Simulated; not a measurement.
`FCCCS` + `[F][GaH2]` → `[F][GaH][CH2]S` + `CCF`  (formal exchange of groups at a C–C bond)

Computed with an electronic-structure code on PBE0-D4/def2-TZVP structures; ΔE is electronic, products minus reactants. CCSD(T)/CBS adds triple-zeta CCSD(T) − MP2 to the extrapolated MP2 energy (def2 sets, frozen cores). For Ga outer-core shells are correlated without core-valence functions, which leaves a few kJ/mol of doubt a bond. Scalar relativity is left out up to krypton. Each species was taken in one conformer, which may not be the lowest. Close contacts that the SMILES don't draw, and that count in the energies: S···Ga 2.77 Å in `[F][GaH][CH2]S`.

```
         species  CCSD/def2-SVP energy (Eh)
         `FCCCS`                 -615.15247
     `[F][GaH2]`                -2023.95556
`[F][GaH][CH2]S`                -2460.66284
           `CCF`                 -178.45187
```

Problem. Work out ΔE.

Solution. ΔE = (-2460.66284) + (-178.45187) − (-615.15247) − (-2023.95556) = -0.00668 Eh = -4.2 kcal/mol. CCSD(T)/CBS gives -8.5 kcal/mol.

Largest T1 diagnostic among the species: 0.014.

From PBE to PBE0 (25 % exact exchange), in def2-TZVPP and without D4, ΔE moves by +0.9 kcal/mol. In def2-TZVPP, CCSD(T) changes the Hartree–Fock value by −2.5 kcal/mol (the triples alone add −0.4 kcal/mol) and MP2 changes it by −3.0 kcal/mol. At CCSD(T), def2-SVP lies +4.1 kcal/mol from the extrapolated value and def2-TZVPP +0.8 kcal/mol.

Wall-clock times of runs on species here (4 to 12 atoms): PBE0-D4/def2-TZVPP single point (4 runs), 1.6 to 2.5 s each; PBE0-D4/def2-TZVP vibrational analysis (4 runs), 27 s to 2.9 min each. They ran on 2 to 4 threads of Arm Neoverse V1 or Intel Xeon Platinum 8488C (where recorded). Some hosts were shared with other jobs. The program was a development build.
